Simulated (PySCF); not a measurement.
C₅H₉O₂, charge -1, singlet, geometry from GFN2-xTB (a state made from the parent by changing its charge) (in this run its highest filled SCF level lies above zero, so its values depend strongly on the basis, on diffuse functions most of all), atoms displaced at random by about 0.03 Å a coordinate; PySCF with PBE/STO-3G, gradient.

Input for PySCF:
```python
from pyscf import gto, scf, dft

mol = gto.Mole()
mol.atom = '''
    C     0.635371    1.207978    1.033466
    C     0.397858   -0.078352    0.256262
    C    -0.041660   -1.174455    1.379180
    C     1.634777   -0.580170   -0.401237
    C    -0.836794    0.126983   -0.752827
    O    -1.901794    0.229866   -0.206184
    O    -0.463497    0.235691   -1.879106
    H     0.930377    2.063682    0.278807
    H     1.402280    1.130758    1.816879
    H    -0.228529    1.621395    1.518590
    H     0.674697   -1.180619    2.244599
    H    -1.025822   -0.834935    1.727223
    H    -0.150552   -2.119943    0.932084
    H     1.899046    0.133920   -1.147647
    H     1.455151   -1.563152   -0.821741
    H     2.548930   -0.634271    0.347039
'''
mol.basis = 'sto-3g'
mol.charge = -1
mol.spin = 0
mol.verbose = 4
mol.build()

mf = dft.RKS(mol)
mf.xc = 'pbe'
mf.grids.level = 0
mf.kernel()
g = mf.nuc_grad_method()
g.grid_response = True
grad = g.kernel()
```

What the program printed (banner, timings and long lists left out):

```
PySCF version 2.14.0

[INPUT] verbose = 4
[INPUT] num. atoms = 16
[INPUT] num. electrons = 56
[INPUT] charge = -1
[INPUT] spin (= nelec alpha-beta = 2S) = 0
[INPUT] symmetry False subgroup None
[INPUT] Mole.unit = angstrom
[INPUT] Symbol           X                Y                Z      unit          X                Y                Z       unit  Magmom
[INPUT]  1 C      0.635371000000   1.207978000000   1.033466000000 AA    1.200677177491   2.282747584500   1.952967699050 Bohr   0.0
[INPUT]  2 C      0.397858000000  -0.078352000000   0.256262000000 AA    0.751842656467  -0.148063821312   0.484264996133 Bohr   0.0
[INPUT]  3 C     -0.041660000000  -1.174455000000   1.379180000000 AA   -0.078725990349  -2.219398295626   2.606272476478 Bohr   0.0
[INPUT]  4 C      1.634777000000  -0.580170000000  -0.401237000000 AA    3.089280804738  -1.096362405689  -0.758228041042 Bohr   0.0
[INPUT]  5 C     -0.836794000000   0.126983000000  -0.752827000000 AA   -1.581311482679   0.239963092476  -1.422636849178 Bohr   0.0
[INPUT]  6 O     -1.901794000000   0.229866000000  -0.206184000000 AA   -3.593869805341   0.434383785349  -0.389631291267 Bohr   0.0
[INPUT]  7 O     -0.463497000000   0.235691000000  -1.879106000000 AA   -0.875882389558   0.445391440025  -3.550995699027 Bohr   0.0
[INPUT]  8 H      0.930377000000   2.063682000000   0.278807000000 AA    1.758157722594   3.899793788195   0.526868871612 Bohr   0.0
[INPUT]  9 H      1.402280000000   1.130758000000   1.816879000000 AA    2.649925149955   2.136822933161   3.433403711474 Bohr   0.0
[INPUT] 10 H     -0.228529000000   1.621395000000   1.518590000000 AA   -0.431857221521   3.063992489739   2.869719195503 Bohr   0.0
[INPUT] 11 H      0.674697000000  -1.180619000000   2.244599000000 AA    1.274992547066  -2.231046567458   4.241677369473 Bohr   0.0
[INPUT] 12 H     -1.025822000000  -0.834935000000   1.727223000000 AA   -1.938522632554  -1.577798481814   3.263978426050 Bohr   0.0
[INPUT] 13 H     -0.150552000000  -2.119943000000   0.932084000000 AA   -0.284502047506  -4.006111669689   1.761383485089 Bohr   0.0
[INPUT] 14 H      1.899046000000   0.133920000000  -1.147647000000 AA    3.588676837951   0.253072122602  -2.168738517679 Bohr   0.0
[INPUT] 15 H      1.455151000000  -1.563152000000  -0.821741000000 AA    2.749836859887  -2.953929171066  -1.552865435326 Bohr   0.0
[INPUT] 16 H      2.548930000000  -0.634271000000   0.347039000000 AA    4.816779610688  -1.198598478754   0.655808664543 Bohr   0.0

nuclear repulsion = 318.853138497498
number of shells = 30
number of NR pGTOs = 132
number of NR cGTOs = 44
basis = sto-3g
ecp = {}

******** <class 'pyscf.dft.rks.RKS'> ********
method = RKS
initial guess = minao
damping factor = 0
level_shift factor = 0
DIIS = <class 'pyscf.scf.diis.CDIIS'>
diis_start_cycle = 1
diis_space = 8
diis_damp = 0
SCF conv_tol = 1e-09
SCF conv_tol_grad = None
SCF max_cycles = 50
direct_scf = True
direct_scf_tol = 1e-13
XC library pyscf.dft.libxc version 7.1.2
    S. Lehtola, C. Steigemann, M. J. T. Oliveira, and M. A. L. Marques,  SoftwareX 7, 1–5 (2018)
XC functionals = pbe
    J. P. Perdew, K. Burke, and M. Ernzerhof,  Phys. Rev. Lett. 77, 3865 (1996)
    J. P. Perdew, K. Burke, and M. Ernzerhof,  Phys. Rev. Lett. 78, 1396 (1997)
    J. P. Perdew, K. Burke, and M. Ernzerhof,  Phys. Rev. Lett. 77, 3865 (1996)
    J. P. Perdew, K. Burke, and M. Ernzerhof,  Phys. Rev. Lett. 78, 1396 (1997)
radial grids:
    Treutler-Ahlrichs [JCP 102, 346 (1995); DOI:10.1063/1.469408] (M4) radial grids

becke partition: Becke, JCP 88, 2547 (1988); DOI:10.1063/1.454033
pruning grids: <function nwchem_prune>
grids dens level: 0
symmetrized grids: False
atomic radii adjust function: <function treutler_atomic_radii_adjust>
small_rho_cutoff = 0
Set gradient conv threshold to 3.16228e-05
Initial guess from minao.
tot grids = 13184
init E= -342.284202446435
  HOMO = -0.265520970014779  LUMO = 0.000933816533036702  gap/eV = 7.25060
cycle= 1 E= -341.182456005066  delta_E=  1.1  |g|= 0.821  |ddm|= 5.11
  HOMO = 0.411059640735276  LUMO = 0.479490301334775  gap/eV = 1.86209
cycle= 2 E= -340.806091347401  delta_E= 0.376  |g|= 1.46  |ddm|=  3.3
  HOMO = 0.27297820457009  LUMO = 0.475236266106685  gap/eV = 5.50372
cycle= 3 E= -341.394939426012  delta_E= -0.589  |g|= 0.239  |ddm|=  2.3
  HOMO = 0.257133579999443  LUMO = 0.456173639425297  gap/eV = 5.41616
cycle= 4 E= -341.404020138698  delta_E= -0.00908  |g|= 0.173  |ddm|= 0.502
  HOMO = 0.252910466759365  LUMO = 0.452279958375409  gap/eV = 5.42512
cycle= 5 E= -341.41101321289  delta_E= -0.00699  |g|= 0.0795  |ddm|= 0.291
  HOMO = 0.248112463965404  LUMO = 0.452396320174803  gap/eV = 5.55885
cycle= 6 E= -341.412898829182  delta_E= -0.00189  |g|= 0.0066  |ddm|= 0.107
  HOMO = 0.248673712663292  LUMO = 0.453042294794191  gap/eV = 5.56115
cycle= 7 E= -341.412910482974  delta_E= -1.17e-05  |g|= 0.00222  |ddm|= 0.0101
  HOMO = 0.248751714896722  LUMO = 0.453075957767332  gap/eV = 5.55995
cycle= 8 E= -341.412911884367  delta_E= -1.4e-06  |g|= 0.000442  |ddm|= 0.00296
  HOMO = 0.248609006117801  LUMO = 0.453001127706967  gap/eV = 5.56179
cycle= 9 E= -341.412911964681  delta_E= -8.03e-08  |g|= 8.22e-05  |ddm|= 0.00099
  HOMO = 0.248598043780016  LUMO = 0.452997039735022  gap/eV = 5.56198
cycle= 10 E= -341.412911966579  delta_E= -1.9e-09  |g|= 2.52e-05  |ddm|= 0.000148
  HOMO = 0.248600600975442  LUMO = 0.452998975206241  gap/eV = 5.56196
cycle= 11 E= -341.41291196677  delta_E= -1.91e-10  |g|= 6.38e-06  |ddm|= 4.18e-05
  HOMO = 0.248601949967698  LUMO = 0.452999127357617  gap/eV = 5.56193
Extra cycle  E= -341.412911966761  delta_E= 9.09e-12  |g|= 8.66e-06  |ddm|= 2.02e-05
converged SCF energy = -341.412911966761

******** <class 'pyscf.grad.rks.Gradients'> for <class 'pyscf.dft.rks.RKS'> ********
unit = Eh/Bohr
grid_response = True
--------------- RKS gradients ---------------
         x                y                z
0 C    -0.0302428520    -0.0466886942     0.0472577170
1 C     0.0016538133     0.0445750235    -0.0947770253
2 C    -0.0194813925    -0.0690319108    -0.0016327784
3 C    -0.0529193189     0.0028789960    -0.0492391607
4 C    -0.0557821930     0.0150107112    -0.0632472927
5 O     0.1639341819    -0.0119801197    -0.0874642965
6 O    -0.0564691489    -0.0177338068     0.2050462275
7 H     0.0010459978     0.0306144159    -0.0297649430
8 H    -0.0143795408    -0.0013569925    -0.0057319473
9 H     0.0310876854    -0.0003943853    -0.0115549391
10 H     0.0069922414     0.0062173103     0.0062298415
11 H     0.0086263520     0.0003947043    -0.0024413375
12 H     0.0009853930     0.0453842573     0.0152905803
13 H    -0.0122337404    -0.0153439827     0.0322094764
14 H    -0.0026462168     0.0148796563     0.0116278334
15 H     0.0298287385     0.0025748174     0.0281920443
----------------------------------------------
```
